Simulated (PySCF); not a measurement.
**Static response to an electric field**

Compound: WCp(SiH3)(CO)3, C8H8O3SiW (singlet state).
Geometry (PBE0-D3(BJ)/def2-SVP, Å), atoms numbered from 1 in this order:
```
atom  x, y, z in Å
W1    -0.420    0.003   -0.336
C2    -1.357   -0.666    1.699
C3    -1.296    0.765    1.690
C4     0.074    1.144    1.671
C5     0.860   -0.045    1.669
C6    -0.025   -1.160    1.689
H7    -2.261   -1.270    1.740
H8    -2.146    1.444    1.726
H9     0.462    2.161    1.668
H10    1.948   -0.092    1.685
H11    0.272   -2.208    1.699
Si12   1.974   -0.033   -1.379
H13    2.718   -1.260   -0.937
H14    2.764    1.145   -0.888
H15    2.022   -0.005   -2.873
C16   -0.156    1.580   -1.512
O17    0.001    2.536   -2.138
C18   -2.164    0.036   -1.306
O19   -3.185    0.060   -1.834
C20   -0.202   -1.581   -1.517
O21   -0.070   -2.537   -2.147
```

Level: B3LYP/def2-SVPD (PySCF), static field, nuclei fixed, core orbitals frozen in the response. The polarisability tensor in these axes (au):

```
x   174.80  -0.39  -4.16
y    -0.39 158.60   0.15
z    -4.16   0.15 167.77
```

Give the principal values, the mean and the anisotropy Δα = √{½[(α1 − α2)² + (α2 − α3)² + (α1 − α3)²]}.

Principal values 158.59, 165.84 and 176.74 au; mean 167.06 au = 24.76 Å³ = 27.54 × 10⁻⁴⁰ C²·m²/J; Δα = 15.82 au (9 % of the mean).

What is the dipole moment, and where does it point?

(-0.23, -0.01, 4.96) D, 4.97 D in size, pointing from the negative to the positive side. Measured along this direction, the outermost atoms are H15 at the negative end and H7, H8, C2 and C3 at the positive end.

Molar refractivity from α?

Lorentz–Lorenz: R = (4π/3)N_A α = 2.5225 cm³/(mol·Å³) × 24.76 Å³ = 62.4 cm³/mol, in the limit of long wavelengths.

Directions of the eigenvectors, and the extent of the frame along each?

Largest value along (0.91, -0.02, -0.42), where the nuclei span 5.80 Å; middle along (0.42, 0.00, 0.91), 5.35 Å; least along (0.02, 1.00, -0.01), 5.07 Å. The response follows the extents in order.

How large is μ²/3kT at 400 K beside α?

In Gaussian units μ²/3kT = 149.02 Å³ against 24.76 Å³, a ratio of 6.02; the Debye molar polarisation (4π/3)N_A(α + μ²/3kT) is 438.4 cm³/mol, leaving out the vibrational part.

Isolated species at its PBE0-D3(BJ)/def2-SVP geometry, gas phase. Atoms past krypton carry effective core potentials; spin–orbit coupling is left out.

These values come from a run that also computed excited states. Hardware: AMD EPYC 9R45, 2 threads, on a shared host. Cost: 71 s wall, 2.7 min CPU (grids of density and orbitals included), 2.5 GiB resident at most.
